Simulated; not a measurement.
CH₆FGaOSi (`[OH][Ga]([F])[CH2][SiH3]`) at its PBE0-D4/def2-TZVP geometry, where that method's forces vanish. The species carries charge 0 and has multiplicity 1.

```xyz
11

O     1.3174   -1.5547   -1.8432
Ga    0.9023    0.0781   -1.2834
F     2.1012    1.2392   -1.8130
C    -0.6130    0.6738   -0.2190
Si   -0.5797    0.0643    1.5502
H     0.7091   -2.2385   -1.5552
H    -1.5281    0.3155   -0.7005
H    -0.6199    1.7663   -0.2441
H    -0.6089   -1.4238    1.5644
H     0.6677    0.5111    2.2252
H    -1.7481    0.5685    2.3186
```

Task: What forces (eV/Å) does B3LYP-D4/def2-TZVPP give on these atoms? (Estimate.)

Result: Computed: 
```
O1   0.065 -0.210 -0.072
Ga2 -0.124  0.035  0.040
F3   0.206  0.183 -0.088
C4  -0.181  0.121  0.023
Si5 -0.006 -0.062  0.196
H6  -0.003 -0.065 -0.011
H7   0.061  0.035  0.016
H8  -0.013 -0.073 -0.011
H9   0.002  0.096 -0.002
H10 -0.080 -0.029 -0.045
H11  0.073 -0.031 -0.047
```

B3LYP here is the variant with VWN-RPA as its local correlation; programs differ in this.

Wall times of runs on this molecule (11 atoms): PBE0-D4/def2-TZVPP single point, 3.9 s; B3LYP-D4/def2-TZVPP single point, 6.5 s; PBE0-D4/def2-TZVP relaxation, 94 s. They ran on 4 threads of Arm Neoverse V2. The hosts were shared, and the program was a development build.
